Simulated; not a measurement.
`C[O][SnH]([NH2])[F]` + `O[SiH3]` → `C[O][SnH]([F])[O][SiH3]` + NH₃  (ligand exchange at the Sn–N bond)

Computed with an electronic-structure code on PBE0-D4/def2-TZVP structures; ΔE is electronic, products minus reactants. CCSD(T)/CBS is the MP2 limit (def2-TZVPP, def2-QZVPP) plus CCSD(T) − MP2 in def2-TZVPP, frozen cores. This one scheme is used for every species. DFT in def2-TZVPP. B3LYP here is the variant with VWN-RPA as its local correlation; programs differ in this. def2 core potentials past Kr. For Sn outer-core shells are correlated without core-valence functions, which leaves a few kJ/mol of doubt a bond. Each species was taken in one conformer, which may not be the lowest.

`C[O][SnH]([NH2])[F]`:

Z-matrix (Å, degrees):
```
C
O 1 1.409
H 1 1.098 2 112.7
H 1 1.096 2 111.8 3 -122.0
H 1 1.093 2 108.1 3 119.0
Sn 2 1.951 1 121.0 3 49.8
F 6 1.921 2 106.9 1 58.4
N 6 2.005 2 113.2 1 -52.8
H 6 1.688 2 107.0 1 175.8
H 8 1.012 6 114.4 2 -29.3
H 8 1.013 6 111.9 2 94.6
```

`O[SiH3]`:

Cartesian coordinates in Å:
```
O 0.142 1.158 -0.529
Si -0.020 -0.255 0.301
H 0.077 1.126 -1.484
H -1.349 -0.883 0.065
H 0.124 0.096 1.732
H 1.026 -1.242 -0.085
```

`C[O][SnH]([F])[O][SiH3]`:

```xyz
13

C    -2.130    0.277    0.409
O    -1.803    0.274   -0.968
Sn    0.030    0.472   -1.549
F     0.640    2.148   -0.853
O     1.128   -0.815   -0.613
Si    1.973   -0.869    0.791
H    -1.864    1.224    0.892
H    -1.642   -0.541    0.950
H    -3.211    0.142    0.489
H     0.185    0.390   -3.223
H     1.179   -0.292    1.911
H     2.268   -2.294    1.089
H     3.249   -0.116    0.675
```

NH₃:

Z-matrix (Å, degrees):
```
N
H 1 1.013
H 1 1.013 2 107.1
H 1 1.013 2 107.1 3 -114.5
```

```tsv
level	ΔE (kJ/mol)	difference from CCSD(T)/CBS
PBE-D4	-37.4	8.3
r2SCAN-D4	-42.4	3.3
PBE0-D4	-39.0	6.7
B3LYP-D4	-44.1	1.6
ωB97X-V	-42.9	2.8
ωB97M-V	-41.1	4.6
r2SCAN	-41.1	4.6
SCS-MP2/def2-TZVPP	-43.4	2.3
CCSD/def2-TZVPP	-42.9	2.8
CCSD(T)/def2-TZVPP	-42.9	2.8
CCSD(T)/CBS	-45.7	0
```

Largest T1 diagnostic among the species: 0.014.

In def2-TZVPP, CCSD(T) changes the Hartree–Fock value by +4.5 kJ/mol (the triples alone add −0.0 kJ/mol) and MP2 changes it by +5.7 kJ/mol. The D4 term adds −5.9 kJ/mol with B3LYP and −3.7 kJ/mol with PBE0; it sums over pairs of atoms, weighted by their polarisabilities, and B3LYP, whose exchange is more repulsive, gets the larger term.

CCSD(T)/CBS has its own doubt, a few kJ/mol and more with outer-core shells, so smaller differences from it don't rank the levels.

Wall times of runs on species here (4 to 13 atoms): PBE-D4/def2-TZVPP single point (4 runs), 1.1 to 4 s each on 2 to 4 threads, plus one NVIDIA H100 GPU for one of the runs; wB97X-V/def2-TZVPP single point (4 runs), 1.9 to 9.5 s each on 2 to 4 threads, plus one NVIDIA H100 GPU for one of the runs; MP2/def2-QZVPP single point (3 runs), 4.3 to 13 s each on 2 to 4 threads, plus one NVIDIA H100 GPU for one of the runs; PBE0-D4/def2-TZVP relaxation (4 runs), 2.4 s to 2.7 min each on 2 to 4 threads, plus one NVIDIA H100 GPU for one of the runs. They ran on AMD EPYC 7R13 or Intel Xeon 6975P-C (where recorded). Some hosts and some GPUs were shared, and the program was a development build.
